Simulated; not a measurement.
All-electron atom: S V in [Ne] 3s2. Calculated with a radial shooting solver on a logarithmic mesh with Libxc functionals: non-relativistic Kohn-Sham, r2SCAN, spin-polarised, spherical densities, point nucleus; meta-GGA in the generalised Kohn-Sham scheme.

Normalised radial functions P(r) = r R(r), r in bohr:

r	2s	2p	3s
0.008923	0.2662	0.0097	0.0957
0.01125	0.3230	0.0151	0.1161
0.01419	0.3878	0.0235	0.1394
0.0179	0.4593	0.0363	0.1650
0.02257	0.5345	0.0557	0.1919
0.02869	0.6100	0.0858	0.2188
0.03618	0.6712	0.1288	0.2404
0.04563	0.7070	0.1904	0.2524
0.05755	0.6992	0.2767	0.2482
0.07258	0.6261	0.3931	0.2198
0.09153	0.4667	0.5436	0.1592
0.1154	0.2074	0.7271	0.0619
0.1456	-0.1499	0.9357	-0.0705
0.1836	-0.5747	1.1487	-0.2239
0.2334	-1.0157	1.3370	-0.3723
0.2943	-1.3508	1.4440	-0.4603
0.3712	-1.5073	1.4353	-0.4448
0.4681	-1.4384	1.2932	-0.2926
0.5903	-1.1690	1.0362	-0.0088
0.7444	-0.7946	0.7208	0.3505
0.9388	-0.4384	0.4219	0.6944
1.184	-0.1896	0.2009	0.9033
1.493	-0.0631	0.0763	0.8947
1.898	-0.0138	0.0200	0.6788
2.394	-0.0020	0.0037	0.3914
3.019	-0.0002	0.0004	0.1627
3.807	0.0000	0.0000	0.0458
4.801	0.0000	0.0000	0.0080

2s: eigenvalue -274.66 eV, 1 radial node at r = 0.133 bohr, <r> = 0.477 bohr, 90 % of the charge inside 0.746 bohr. 2p: eigenvalue -218.86 eV, 0 radial nodes, <r> = 0.440 bohr, 90 % of the charge inside 0.730 bohr. 3s: eigenvalue -65.972 eV, 2 radial nodes at r = 0.130, 0.594 bohr, <r> = 1.48 bohr, 90 % of the charge inside 2.17 bohr.

Timing: the run behind this needed 0.17 s on one thread (processor not recorded).
